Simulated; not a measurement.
Consider the ligand exchange at the Si–Cl bond: `CC[Si](N)(N)Cl` + H–F → `CC[Si](N)(N)F` + HCl.

Gas-phase electronic energies from the program, PBE0-D4/def2-TZVP geometries. CBS: MP2 limit from def2 TZ/QZ plus the TZ coupled-cluster correction, frozen cores. This one scheme is used for every species. Functionals use def2-TZVPP. B3LYP here is the variant with VWN-RPA as its local correlation; programs differ in this. Each species was taken in one conformer, which may not be the lowest.

`CC[Si](N)(N)Cl`:

```xyz
15

C     0.475    0.249   -2.001
C    -0.603   -0.062   -0.969
Si   -0.074    0.201    0.799
N    -1.378   -0.243    1.800
N     1.299   -0.636    1.360
Cl    0.507    2.199    0.935
H     0.127    0.051   -3.018
H     1.368   -0.361   -1.835
H     0.780    1.296   -1.951
H    -0.924   -1.107   -1.053
H    -1.495    0.547   -1.157
H    -1.275   -0.200    2.802
H    -2.325   -0.049    1.520
H     1.293   -1.633    1.492
H     2.224   -0.254    1.276
```

H–F:

Z-matrix (Å, degrees):
```
F
H 1 0.920
```

`CC[Si](N)(N)F`:

Cartesian coordinates in Å:
```
C -0.950 -1.280 1.010
C -0.012 -0.099 1.245
Si 0.604 0.711 -0.315
N 1.387 -0.260 -1.475
N -0.720 1.435 -1.100
F 1.754 1.730 0.162
H -1.277 -1.732 1.950
H -1.844 -0.979 0.459
H -0.459 -2.063 0.425
H 0.866 -0.418 1.817
H -0.502 0.662 1.864
H 0.883 -0.916 -2.046
H 2.363 -0.488 -1.398
H -1.477 1.850 -0.584
H -0.617 1.847 -2.013
```

HCl:

Cartesian coordinates in Å:
```
Cl -0.589 -0.014 -0.248
H 0.589 0.014 0.248
```

(1) Is it downhill or uphill in electronic energy at CCSD(T)/CBS, and by how much? (Estimate.)

(2) What do these levels give: PBE-D4, r2SCAN-D4, B3LYP-D4, PBE, HF/def2-TZVPP, CCSD/def2-TZVPP, CCSD(T)/def2-TZVPP, MP2/def2-QZVPP, SCS-MP2/def2-QZVPP, HF/CBS(def2), MP2/CBS(def2), CCSD/CBS(def2)? (An estimate is asked.)

Largest T1 diagnostic among the species: 0.010.

## Answers

(1) Computed: Downhill: ΔE = -0.44 eV.

(2) Computed: PBE-D4 -0.38, r2SCAN-D4 -0.48, B3LYP-D4 -0.49, PBE -0.44, HF/def2-TZVPP -0.63, CCSD/def2-TZVPP -0.52, CCSD(T)/def2-TZVPP -0.49, MP2/def2-QZVPP -0.38, SCS-MP2/def2-QZVPP -0.45, HF/CBS(def2) -0.65, MP2/CBS(def2) -0.35, CCSD/CBS(def2) -0.47 eV.

The D4 term adds +0.09 eV with B3LYP and +0.05 eV with PBE0; it sums over pairs of atoms, weighted by their polarisabilities, and B3LYP, whose exchange is more repulsive, gets the larger term. In def2-TZVPP, CCSD(T) changes the Hartree–Fock value by +0.14 eV (the triples alone add +0.03 eV) and MP2 changes it by +0.23 eV.

Wall-clock times of runs on species here (2 to 15 atoms): CCSD(T)/def2-QZVPP single point (2 runs), 0.75 to 0.95 s each on 2 threads; PBE-D4/def2-TZVPP single point (4 runs), 0.2 to 5.5 s each on 2 threads, plus one NVIDIA H100 GPU for 2 of the runs; r2SCAN-D4/def2-TZVPP single point (4 runs), 0.5 to 4.7 s each on 2 threads, plus one NVIDIA H100 GPU for 2 of the runs; PBE0-D4/def2-TZVP relaxation (4 runs), 0.65 to 35 s each on 2 threads, plus one NVIDIA H100 GPU for 2 of the runs. The processor was AMD EPYC 7R13 (where recorded). Some hosts and some GPUs were shared, so the times are rough. The program was a development build.
